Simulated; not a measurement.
Rf3+, configuration [Rn] 5f13.5 7s1.5 (fractional occupations, a model configuration).

Calculated with a radial shooting solver on a logarithmic mesh with Libxc functionals: Dirac Kohn-Sham, PBE, spin-unpolarised, spherical densities, point nucleus; open shells fill j = l - 1/2 first.

Energy parts (hartree):
| part | energy |
|---|---|
| total | -38777.0316 |
| kinetic | 52041.7572 |
| electron-nucleus | -104247.2030 |
| Hartree | 14034.2014 |
| exchange-correlation | -605.7872 |

Orbitals (lengths in bohr, moments of r in powers of bohr):
orbital,occ.,eigenvalue (hartree),<r^4>,<r^2>
1s1/2,2,-5799.697,9.753e-08,0.0001798
2s1/2,2,-1138.744,0.00001235,0.002595
2p1/2,2,-1101.130,6.779e-06,0.001733
2p3/2,4,-836.1499,0.00001647,0.002888
3s1/2,2,-299.0741,0.0004408,0.01696
3p1/2,2,-282.2148,0.0003658,0.01505
3p3/2,4,-219.2141,0.0006949,0.02106
3d3/2,4,-194.3382,0.0004256,0.01555
3d5/2,6,-182.6754,0.0005053,0.01710
4s1/2,2,-82.36433,0.008466,0.07693
4p1/2,2,-74.55219,0.008380,0.07566
4p3/2,4,-57.14954,0.01469,0.1007
4d3/2,4,-45.33404,0.01439,0.09712
4d5/2,6,-42.33355,0.01660,0.1045
4f5/2,6,-26.76932,0.01470,0.09259
4f7/2,8,-25.91678,0.01572,0.09594
5s1/2,2,-20.42057,0.1325,0.3083
5p1/2,2,-17.13833,0.1509,0.3264
5p3/2,4,-12.47393,0.2682,0.4346
5d3/2,4,-7.79886,0.3931,0.5136
5d5/2,6,-7.11911,0.4623,0.5562
6s1/2,2,-3.99637,2.915,1.431
6p1/2,2,-2.96709,4.366,1.727
6p3/2,4,-2.17390,9.050,2.479
5f5/2,6,-1.87239,1.849,0.9904
5f7/2,7.5,-1.75990,2.100,1.050
7s1/2,1.5,-1.06699,86.70,7.846

The highest occupied level is 7s1/2 at -29.034 eV. The density falls to 0.001 e/bohr^3 at r = 3.95 bohr.

Run time: the calculation behind this took 0.18 s of wall time on one thread (processor not recorded).
